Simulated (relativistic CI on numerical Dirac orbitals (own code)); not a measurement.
Radial Dirac CI calculation of I III.

Command:

```sh
python run_levels.py task.json out
```

Input:

```
atom I  Z=53  charge=2  electrons=51
nucleus A=127  rms_radius_fm=6.1750
hamiltonian dirac-coulomb  breit=on  qed=on  c_scale=1
orbitals kli  potential=per-configuration
slater_scale 1
correlation none
mixing on
grid step=0.0125 r_max=67.1
scf mixing=0.2 start=green max_iterations=150 tolerance=2e-08 node_fill=0.05
configurations
  [Kr] 4d10 5s2 5p3
  [Kr] 4d10 5s 5p4
end
```

Output:

```
SCF 1: [Kr] 4d10 5s2 5p3
 iter      energy (Ha)   residual   last orbital (Ha)
    1     -7102.321556   1.77e+00     -1.45396
    2     -7109.052843   1.19e+00     -1.27186
    3     -7114.386273   2.01e-01     -1.01424
    4     -7114.465893   1.74e-01     -1.06022
    5     -7114.549699   3.31e-02     -1.04864
    6     -7114.549102   1.21e-02     -1.03637
    7     -7114.550101   4.59e-03     -1.03861
    8     -7114.550500   3.74e-04     -1.04088
    9     -7114.550487   1.82e-04     -1.04082
   10     -7114.550478   2.35e-06     -1.04074
   11     -7114.550478   1.79e-06     -1.04074
   12     -7114.550478   1.08e-08     -1.04074
SCF 2: [Kr] 4d10 5s 5p4
 iter      energy (Ha)   residual   last orbital (Ha)
    1     -7101.951949   1.76e+00     -1.45396
    2     -7108.636405   1.19e+00     -1.26961
    3     -7113.928490   2.04e-01     -1.00841
    4     -7114.004082   1.74e-01     -1.05984
    5     -7114.089985   3.37e-02     -1.04475
    6     -7114.089662   1.19e-02     -1.03106
    7     -7114.090558   4.58e-03     -1.03337
    8     -7114.090919   3.08e-04     -1.03569
    9     -7114.090907   1.21e-04     -1.03563
   10     -7114.090904   5.01e-06     -1.03556
   11     -7114.090904   1.22e-06     -1.03556
   12     -7114.090904   1.07e-08     -1.03556
orbital energies (Ha): 4s -7.5235  4p1/2 -5.8562  4p3/2 -5.4595  4d3/2 -2.7797  4d5/2 -2.7175  5s -1.4707  5p1/2 -1.0862  5p3/2 -1.0407
configuration averages (Ha): Dirac-Coulomb, Breit, QED
  5s2 5p3                      -7114.550478    5.406860    3.603370
  5s 5p4                       -7114.090904    5.406895    3.602253
levels: no., configuration, term, J, E (cm-1), weight
   1 5s2 5p3                4S*  3/2              0.0  0.94
   2 5s2 5p3                2D*  3/2          15666.4  0.83
   3 5s2 5p3                2D*  5/2          18794.6  1.00
   4 5s2 5p3                2P*  1/2          30120.5  1.00
   5 5s2 5p3                2P*  3/2          35059.8  0.80
   6 5s 5p4                 4P   5/2          88845.3  0.98
   7 5s 5p4                 4P   3/2          94289.8  0.99
   8 5s 5p4                 4P   1/2          96396.6  0.97
   9 5s 5p4                 2D   3/2         124203.8  0.98
  10 5s 5p4                 2D   5/2         126109.3  0.98
  11 5s 5p4                 2S   1/2         142035.7  0.89
  12 5s 5p4                 2P   3/2         154430.7  0.98
  13 5s 5p4                 2P   1/2         162191.1  0.91
lowest total energy -7105.625887 Ha
end: converged
```

Against the reference input this run has: SCF mixing 0.2, nuclear radius 6.175 fm. The reference run ends at -7105.768085 Ha with Breit and QED terms. With a changed speed of light or nuclear radius the levels are not those of the real ion, and the QED model is not rescaled.

With so few configurations and no correlation, terms lie too far apart (by 10 to 50 % or more near neutrality), their order can be wrong, and levels of other configurations are missing.
